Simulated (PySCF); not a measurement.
**SMILES C#[C][In]([CH2]C)[CH2]C, C6H11In: shieldings with and without spin–orbit coupling**

Geometry (Å), atoms numbered from 1 in this order:
```xyz
18

In    0.168    0.199   -0.061
C     2.200   -0.129    0.631
C     2.368   -1.411    1.437
H     2.538    0.755    1.194
H     2.819   -0.160   -0.284
H     3.424   -1.595    1.700
H     1.804   -1.381    2.383
H     2.010   -2.293    0.882
C    -0.982    1.994   -0.470
C    -2.342    1.728   -1.102
H    -0.361    2.649   -1.105
H    -1.084    2.524    0.493
H    -2.908    2.661   -1.266
H    -2.251    1.228   -2.079
H    -2.966    1.073   -0.474
C    -0.903   -1.615   -0.407
C    -1.524   -2.649   -0.609
H    -2.067   -3.561   -0.786
```

Calculated values (PySCF 2.14.0): GIAO shieldings, PBE0/pcSseg-1 (x2c-TZVPall-2c with s functions decontracted on In), no solvent, Gaussian nuclear model, structure from PBE0-D3(BJ)/def2-SVP.

Equivalent atoms are averaged.

Isotropic shieldings, scalar-relativistic X2C:
```
               atoms  σ (ppm)
                 In1     2436
               C2/C9    171.8
              C3/C10    171.0
                 C16     84.6
                 C17     76.2
       H4/H5/H11/H12    30.48
H6/H7/H8/H13/H14/H15    29.82
                 H18    28.90
```

(1) What does spin–orbit coupling add to each value?

(2) How much does spin–orbit coupling lower the total energy, and what happens to the HOMO–LUMO gap?

Answers

(1) 
| atoms | place against the nearest atom past Zn | spin change | σ, full (ppm) |
| --- | --- | --- | --- |
| In1 | itself | +801 | 3237 |
| C2/C9 | bonded | -6.3 | 165.5 |
| C3/C10 | 2 bonds away | +0.4 | 171.4 |
| C16 | bonded | -13.6 | 71.0 |
| C17 | 2 bonds away | -1.6 | 74.6 |
| H4/H5/H11/H12 | 2 bonds away | -0.05 | 30.44 |
| H6/H7/H8/H13/H14/H15 | 3 bonds away | -0.11 | 29.71 |
| H18 | 3 bonds away | +0.01 | 28.91 |

Spin change: spin–orbit X2C less spin-free X2C; at a heavy nucleus it also holds the spin-dependent field terms, which shield all compounds of the element alike (a few ppm at F already). Among H and C the largest spin change is at C16 (bonded): deshielded by 13.6 ppm, so its chemical shift rises against a spin-free estimate.

(2) With screened-nuclear spin–orbit coupling the energy falls by 19.7 eV, nearly all of it in the cores of the heavy atoms; the gap stays at 5.46 eV.

Cost: of two timed runs behind this (inputs of 18 atoms), the shorter took 92 s of wall time and the longer 4.8 min, on one thread of Arm Neoverse V1. The hosts were shared with other jobs.
